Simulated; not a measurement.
C3H5 (SMILES [CH-]1CC1), charge -1, singlet, geometry from GFN2-xTB (a gas-phase anion, which may not be bound at this level); MP2/STO-3G.

A correct input:

The input:
Input:
```yaml
crystal:
  periodic: [false, false, false]
  atoms:
    - {symbol: C, position_ang: [-0.01075075, 0.96016996, 0.09341244]}
    - {symbol: C, position_ang: [0.75577748, -0.34450835, 0.02662440]}
    - {symbol: C, position_ang: [-0.74825136, -0.36088374, 0.02184688]}
    - {symbol: H, position_ang: [-0.01259673, 1.43179750, -0.94199642]}
    - {symbol: H, position_ang: [1.25539163, -0.74361368, -0.87634220]}
    - {symbol: H, position_ang: [1.26166067, -0.70938769, 0.92963389]}
    - {symbol: H, position_ang: [-1.25179611, -0.73675342, 0.92164993]}
    - {symbol: H, position_ang: [-1.23331166, -0.77070990, -0.88424753]}
basis:
  gaussian:
    orbitals: STO-3G
total_charge: -1
magnetization: {spin_polarized: false}
correlation: {method: mp2}
```

It converges to -114.96614 Eh.

Edit:
```diff
     orbitals: STO-3G
-total_charge: -1
-magnetization: {spin_polarized: false}
 correlation: {method: mp2}
```

Question: What happens when this is run?

Answer: The charge was typed as 0. The run ends without an error, but with the wrong result: -115.13795 Eh against -114.96614 Eh for the correct input (-107.8 kcal/mol). Signs: <S^2> 0.75 in place of 0.00.

Edit:
```diff
 crystal:
-  periodic: [false, false, false]
+  periodic: [true, true, true]
   atoms:
```

Question: Predict the outcome of the edited job.

Answer: periodic was left true beside a Gaussian basis. The program stops before any SCF cycle: `Error: YAML parse error: error: line 2 column 3: crystal: missing field 'lattice' (a structure is typed as 'lattice' and 'atoms', a molecule's as 'atoms' in Å alone, or read from a run's directory, 'checkpoint')`.

Edit:
```diff
 correlation: {method: mp2}
+accuracy: tight
```

Question: Predict the outcome of the edited job.

Answer: accuracy has a value that isn't offered. The program stops before any SCF cycle: `Error: YAML parse error: error: line 18 column 1: unknown variant 'tight', expected one of low, medium, high`.
